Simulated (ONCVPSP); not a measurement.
**LDA (Perdew-Wang 92) ONCV dataset for polonium (Po), fully relativistic all-electron reference.**

```json
{"Element": "polonium", "Generator": "ONCVPSP 4.0.1", "Type": "optimised norm-conserving Vanderbilt (ONCV)", "Functional": "LDA (Perdew-Wang 92)", "Relativity": "fully relativistic", "Frozen core": "[Xe] 4f14", "Valence charge": "16", "Reference configuration": "5d10 6s2 6p4", "Partial waves": "6s: rc 1.45 bohr, ncon 4, nbas 9, qcut 3.8 1/bohr, 2 projectors, debl 3.7 Ha; 6p: rc 2.55 bohr, ncon 4, nbas 7, qcut 3.9 1/bohr, 2 projectors, debl 0.7 Ha; 5d: rc 1.60 bohr, ncon 4, nbas 8, qcut 9.9 1/bohr, 2 projectors, debl 3.7 Ha", "Local potential": "polynomial inside 0.95 bohr (lpopt 5, dvloc0 -1 Ha)", "Core correction": "polynomial model core, fcfact 0.4"}
```

Open shells are filled in proportion to 2j + 1.

All-electron outer shells of the reference configuration (LDA (PZ), scalar-relativistic, ld1.x):

| shell | level (eV) | outermost node (bohr) | outermost maximum (bohr) |
| --- | --- | --- | --- |
| 5s | -172.13 | 0.43 | 0.76 |
| 5p | -106.27 | 0.47 | 0.83 |
| 5d | -33.33 | 0.50 | 0.99 |
| 6s | -17.20 | 0.96 | 1.79 |
| 6p | -5.82 | 1.11 | 2.30 |

Question: Does the generator finish with these settings?

Answer: No. ONCVPSP 4.0.1 stopped with "optimize: ERROR ps0norm > uunorm, code will stop": the continuity conditions at rc already need more norm inside rc than the all-electron wave has, so norm conservation cannot be met. It happened in the s channel.

Timing: the ONCVPSP run behind this lasted 0.34 s of wall time on one thread (processor not recorded).
